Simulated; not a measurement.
Reactions of `C=C(I)NC`.

Gas-phase electronic energies from the program, PBE0-D4/def2-TZVP geometries. CCSD(T)/CBS adds triple-zeta CCSD(T) − MP2 to the extrapolated MP2 energy (def2 sets, frozen cores). This one scheme is used for every species, atoms too. DFT in def2-TZVPP. B3LYP here is the variant with VWN-RPA as its local correlation; programs differ in this. Open shells (•) are unrestricted, without spin–orbit coupling. Spin–orbit coupling would lower the free atoms: a little for C; strongly for I. def2 core potentials past Kr. For I, Sn outer-core shells are correlated without core-valence functions, so the limit isn't a true one: a few kJ/mol of doubt a bond, and 10 to 20 or more in all where bonds break to atoms. Each species was taken in one conformer, which may not be the lowest.

```json
{"reaction": "`C=C(I)NC` → `CC(=N)CI`", "PBE-D4 (eV)": "-0.47", "r2SCAN-D4 (eV)": "-0.49", "B3LYP-D4 (eV)": "-0.51", "CCSD/CBS(def2) (eV)": "-0.60"}
{"reaction": "`C=C(I)NC` → 3 C• + 6 H• + I• + N•", "PBE-D4 (eV)": "44.02", "r2SCAN-D4 (eV)": "42.68", "B3LYP-D4 (eV)": "42.74", "CCSD/CBS(def2) (eV)": "41.82"}
{"reaction": "`C=C(I)NC` + H–F → `C=C(F)I` + CH₃NH₂", "PBE-D4 (eV)": "0.58", "r2SCAN-D4 (eV)": "0.56", "B3LYP-D4 (eV)": "0.57", "CCSD/CBS(def2) (eV)": "0.64"}
{"reaction": "`C=C(I)NC` + `COC=O` → `CCOC=O` + `C=C(N)I`", "PBE-D4 (eV)": "-0.30", "r2SCAN-D4 (eV)": "-0.33", "B3LYP-D4 (eV)": "-0.30", "CCSD/CBS(def2) (eV)": "-0.34"}
{"reaction": "`C=C(I)NC` + H–F → `C=C(F)NC` + HI", "PBE-D4 (eV)": "0.19", "r2SCAN-D4 (eV)": "0.10", "B3LYP-D4 (eV)": "0.14", "CCSD/CBS(def2) (eV)": "0.27"}
{"reaction": "`C=C(I)NC` + `[OH][Sn]([F])([F])[F]` → `C[O][Sn]([F])([F])[F]` + `C=C(N)I`", "PBE-D4 (eV)": "0.38", "r2SCAN-D4 (eV)": "0.38", "B3LYP-D4 (eV)": "0.35", "CCSD/CBS(def2) (eV)": "0.38"}
{"reaction": "`C=C(I)NC` + H₂S → `C=C(S)I` + CH₃NH₂", "PBE-D4 (eV)": "0.26", "r2SCAN-D4 (eV)": "0.29", "B3LYP-D4 (eV)": "0.27", "CCSD/CBS(def2) (eV)": "0.22"}
{"reaction": "`C=C(I)NC` → `C=C(N)I` + `[CH2]` (triplet)", "PBE-D4 (eV)": "4.38", "r2SCAN-D4 (eV)": "4.07", "B3LYP-D4 (eV)": "4.25", "CCSD/CBS(def2) (eV)": "4.18"}
{"reaction": "`C=C(I)NC` + NH₃ → `C=C(N)NC` + HI", "PBE-D4 (eV)": "0.00", "r2SCAN-D4 (eV)": "-0.05", "B3LYP-D4 (eV)": "-0.04", "CCSD/CBS(def2) (eV)": "0.01"}
```

**Question.** Give the CCSD(T)/CBS values in the same order. (Estimate.)

**Answer.** The calculation gave: -0.58, 42.61, 0.68, -0.33, 0.34, 0.40, 0.21, 4.30, 0.07 eV.

Largest T1 diagnostic: 0.015, for `COC=O`.

Wall-clock times of runs on species here (2 to 13 atoms): PBE-D4/def2-TZVPP single point (17 runs), 0.2 to 3.1 s each; PBE0-D4/def2-TZVPP single point (17 runs), 0.15 to 3.4 s each; B3LYP-D4/def2-TZVPP single point (17 runs), 0.25 to 5.5 s each; PBE0-D4/def2-TZVP relaxation (17 runs), 0.6 to 41 s each; PBE0-D4/def2-TZVP vibrational analysis (14 runs), 1.2 s to 3.2 min each; CCSD(T)/def2-TZVPP single point (17 runs), 0.25 s to 5.6 min each. They ran on 2 to 4 threads of various AMD EPYC, Arm Neoverse and Intel Xeon processors (where recorded). Some hosts were shared, so the times are rough. The program was a development build.
